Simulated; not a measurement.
TcO3(CH3) (CH₃O₃Tc) was relaxed with B3LYP-D4 (def2-SVP) in these states: charge +1 doublet, neutral singlet. The geometries follow in no particular order.

In the def2 sets Tc takes a core potential; there is no spin–orbit coupling.

A:

Cartesian coordinates in Å:
```
Tc 0.3089 -0.6708 -0.6749
O 1.6451 -1.4152 0.0138
O -0.9870 -1.7131 -0.8947
O 0.6826 0.2165 -2.0486
C -0.3326 0.7223 0.7267
H -0.5740 0.1886 1.6576
H -1.2239 1.2280 0.3271
H 0.4809 1.4437 0.8929
```

B:

```xyz
8

Tc    0.350    0.842    0.268
O     0.885    0.725    2.006
O     1.619    1.161   -0.737
O    -0.873    1.935    0.089
C    -0.407   -0.951   -0.336
H     0.405   -1.689   -0.198
H    -0.697   -0.870   -1.399
H    -1.282   -1.154    0.307
```

Problem. Judge from the bond lengths which geometry belongs to which state (an estimate).

Solution. A is the neutral singlet (Tc1–O2 1.677 Å, Tc1–C5 2.078 Å, Tc1–O3 1.677 Å); B is the charge +1 doublet (Tc1–O2 1.822 Å, Tc1–C5 2.037 Å, Tc1–O3 1.650 Å).

The restricted singlet is unstable towards broken spin symmetry in Hartree–Fock (as tested in another run); at B3LYP-D4/def2-SVP this wasn't settled.

Of two timed runs behind this (B3LYP-D4/def2-SVP relaxation; inputs of 8 atoms), the shorter needed 9.5 s of wall time and the longer 63 s, on 4 threads of Arm Neoverse V2. Launch command: `dft run in.yaml --threads 4 --pin off --events-out ev --progress --plain --max-ram 3916MiB`. The hosts were shared, and the program was a development build.
